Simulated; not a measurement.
Results of a calculation; reference values are marked as such.
Cl I, configuration [Ne] 3s2 3p5 (the NIST ground configuration). Code: a radial shooting solver on a logarithmic mesh with Libxc functionals. Model: non-relativistic Kohn-Sham, BP86, spin-polarised, spherical densities, point nucleus; open shells are filled with parallel spins first.

Normalised radial functions P(r) = r R(r), r in bohr:

```
   r/bohr * 2s down, o 3s down (the largest magnitude, 1.56, reaches the edge; | marks zero, & curves that meet)
 0.004802                             |o *
 0.005415                             |o *
 0.006154                             |o  *
 0.006938                             |o  *
 0.007823                             |o   *
 0.008891                             | o  *
  0.01002                             | o   *
   0.0113                             | o   *
  0.01274                             | o    *
  0.01448                             | o    *
  0.01633                             |  o    *
  0.01841                             |  o     *
  0.02093                             |  o      *
   0.0236                             |  o      *
   0.0266                             |  o       *
     0.03                             |   o      *
  0.03409                             |   o       *
  0.03844                             |   o       *
  0.04334                             |   o        *
  0.04926                             |   o        *
  0.05554                             |   o       *
  0.06262                             |   o       *
   0.0706                             |  o       *
  0.08024                             |  o     *
  0.09048                             | o    *
    0.102                             |o   *
   0.1159                             o *
   0.1307                            &|
   0.1474                        *  o |
   0.1662                    *     o  |
   0.1889                *       o    |
    0.213            *          o     |
   0.2401        *             o      |
   0.2729     *                o      |
   0.3077   *                 o       |
   0.3469  *                   o      |
   0.3911  *                    o     |
   0.4446   *                    o    |
   0.5012      *                    o |
   0.5651         *                   o
   0.6423            *                |   o
   0.7242                *            |      o
   0.8165                   *         |         o
   0.9206                      *      |           o
    1.046                         *   |             o
     1.18                          *  |              o
     1.33                            *|              o
    1.512                            *|              o
    1.705                             *            o
    1.922                             *          o
    2.167                             *        o
    2.463                             *      o
    2.777                             *    o
    3.131                             *   o
    3.558                             * o
    4.012                             *o
    4.524                             *o
      5.1                             &
    5.797                             &
    6.536                             &
```

2s down: eigenvalue -251.09 eV, 1 radial node at r = 0.125 bohr, <r> = 0.446 bohr, 90 % of the charge inside 0.698 bohr. 3s down: eigenvalue -20.118 eV, 2 radial nodes at r = 0.122, 0.557 bohr, <r> = 1.54 bohr, 90 % of the charge inside 2.35 bohr.

The run behind this took 0.11 s on one thread (processor not recorded).
